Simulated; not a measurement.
Program: an electronic-structure code. Geometries: PBE0-D4/def2-TZVP. ΔE: electronic, gas phase. CCSD(T)/CBS adds triple-zeta CCSD(T) − MP2 to the extrapolated MP2 energy (def2 sets, frozen cores). This one scheme is used for every species. DFT in def2-TZVPP. One conformer a species, not always the lowest.

`Cc1ccc(O)cc1C` + `C#CO` → `C#COC` + `Cc1cccc(O)c1`  (substitution at a C–C bond)

Is it downhill or uphill in electronic energy at CCSD(T)/CBS, and by how much? (Estimate.)

The program gave: Uphill: ΔE = +49.9 kJ/mol.

What do these levels give: BLYP-D4, r2SCAN-D4, PBE0-D4, r2SCANh-D4, LC-ωPBE, HF/def2-TZVPP? (An estimate is asked.)

The calculation gave: BLYP-D4 40.9, r2SCAN-D4 47.1, PBE0-D4 50.5, r2SCANh-D4 48.0, LC-ωPBE 47.6, HF/def2-TZVPP 28.2 kJ/mol.

Largest T1 diagnostic among the species: 0.013.

In def2-TZVPP, CCSD(T) changes the Hartree–Fock value by +20.1 kJ/mol (the triples alone add +1.8 kJ/mol) and MP2 changes it by +27.0 kJ/mol. The D4 term adds +6.8 kJ/mol with B3LYP and +4.0 kJ/mol with PBE0; it sums over pairs of atoms, weighted by their polarisabilities, and B3LYP, whose exchange is more repulsive, gets the larger term. From BLYP to BHLYP (50 % exact exchange), in def2-TZVPP and without D4, ΔE moves by +4.8 kJ/mol.

B3LYP here is the variant with VWN-RPA as its local correlation; programs differ in this.

Wall times of runs on species here: PBE0-D4/def2-TZVP vibrational analysis (2 runs), 10 s to 3.3 min each. They ran on 2 to 4 threads of AMD EPYC 7R13 or Arm Neoverse V2, plus one NVIDIA H100 GPU for one of the runs. Shared hosts and GPUs; development build.
